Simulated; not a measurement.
Results of a calculation; reference values are marked as such.
Lr15+, configuration [Hg] 5f8.

Level of theory: Dirac Kohn-Sham, PBE, spin-unpolarised, spherical densities, point nucleus; open shells are shared between the two j in proportion to 2j + 1 (a radial shooting solver on a logarithmic mesh with Libxc functionals).

Energy parts (hartree):
| part | energy |
|---|---|
| total | -37715.8766 |
| kinetic | 50183.1292 |
| electron-nucleus | -100149.9662 |
| Hartree | 12834.5992 |
| exchange-correlation | -583.6388 |

Orbitals (lengths in bohr, moments of r in powers of bohr; r(max) is where P^2 peaks):
| orbital | occ. | eigenvalue (hartree) | <1/r> | r(max) |
|---|---|---|---|---|
| 1s1/2 | 2 | -5664.776 | 154.8 | 0.006450 |
| 2s1/2 | 2 | -1115.347 | 40.21 | 0.04031 |
| 2p1/2 | 2 | -1078.625 | 39.97 | 0.02769 |
| 2p3/2 | 4 | -827.0207 | 26.01 | 0.03820 |
| 3s1/2 | 2 | -299.2333 | 14.34 | 0.1148 |
| 3p1/2 | 2 | -282.7467 | 14.19 | 0.1056 |
| 3p3/2 | 4 | -223.0574 | 10.47 | 0.1261 |
| 3d3/2 | 4 | -198.5732 | 10.38 | 0.09608 |
| 3d5/2 | 6 | -187.4207 | 9.735 | 0.1013 |
| 4s1/2 | 2 | -88.87384 | 6.135 | 0.2544 |
| 4p1/2 | 2 | -81.24836 | 6.005 | 0.2497 |
| 4p3/2 | 4 | -64.80300 | 4.737 | 0.2881 |
| 4d3/2 | 4 | -53.21297 | 4.567 | 0.2744 |
| 4d5/2 | 6 | -50.35372 | 4.339 | 0.2848 |
| 4f5/2 | 6 | -35.09554 | 4.110 | 0.2361 |
| 4f7/2 | 8 | -34.28568 | 4.025 | 0.2406 |
| 5s1/2 | 2 | -28.84534 | 2.813 | 0.5134 |
| 5p1/2 | 2 | -25.64002 | 2.697 | 0.5225 |
| 5p3/2 | 4 | -21.17204 | 2.218 | 0.5964 |
| 5d3/2 | 4 | -16.53292 | 2.024 | 0.6241 |
| 5d5/2 | 6 | -15.85057 | 1.938 | 0.6457 |
| 5f5/2 | 3.42857 | -10.42646 | 1.608 | 0.7134 |
| 5f7/2 | 4.57143 | -10.28555 | 1.580 | 0.7247 |
| 6s1/2 | 2 | -11.92310 | 1.348 | 1.005 |

The highest occupied level is 5f7/2 at -279.88 eV. For comparison, the ionisation energy in NIST's Atomic Spectra Database is 322 eV (theoretical). In exact Kohn-Sham theory the highest level is minus the ionisation energy, but local and semilocal functionals leave it too shallow, through self-interaction and a potential that decays too fast; potentials with the right tail come closer.

Beside tabulated values, note that spin-unpolarised runs miss the spin-polarisation part of the exchange energy of open shells.

Cost: the calculation behind this needed 0.18 s of wall time on one thread (processor not recorded).
